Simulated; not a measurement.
The numbers below are computed, except where a source is named.
Question: These are the eigenvalues of the occupied orbitals of an atom or ion with whole-number occupations (eV). Level of theory: scalar-relativistic Kohn-Sham, SCAN, spin-polarised, spherical densities, finite nucleus; meta-GGA in the generalised Kohn-Sham scheme; Fermi nuclear charge, rms radius of each element as measured or else 0.836 A^(1/3) + 0.57 fm (a radial shooting solver on a logarithmic mesh with Libxc functionals).

1s up: -110031.7
1s down: -110031.7
2s up: -20439.97
2s down: -20439.95
2p up: -17111.49
2p down: -17111.47
3s up: -5138.771
3s down: -5138.764
3p up: -4205.158
3p down: -4205.148
3d up: -3363.089
3d down: -3363.071
4s up: -1300.121
4s down: -1300.094
4p up: -993.6083
4p down: -993.5849
4d up: -673.6209
4d down: -673.5914
4f up: -332.3194
4f down: -332.2854
5s up: -287.0001
5s down: -286.8658
5p up: -193.8747
5p down: -193.7061
5d up: -92.3634
5d down: -92.1112
6s down: -46.5868
6s up: -46.4118
6p up: -23.7135
6p down: -23.6234
7s up: -5.1797
7s down: -4.0061
6d up: -3.5694

Which element is it, and in what charge state? The configuration may be excited. Open shells, if any, are filled with parallel spins first.

Answer: Z = 90, thorium, charge 0: Th in [Rn] 6d2 7s2. The list shows which subshells hold electrons but not how many an open one holds; the 1s level, -4043.6 hartree, gives Z - s = 89.9 by -(Z - s)^2/2, which with screening and relativity narrows Z to a few neighbours, and the depths of the outer levels then fix element, charge and occupations together.

The run behind this took 0.71 s of wall time on one thread (processor not recorded).
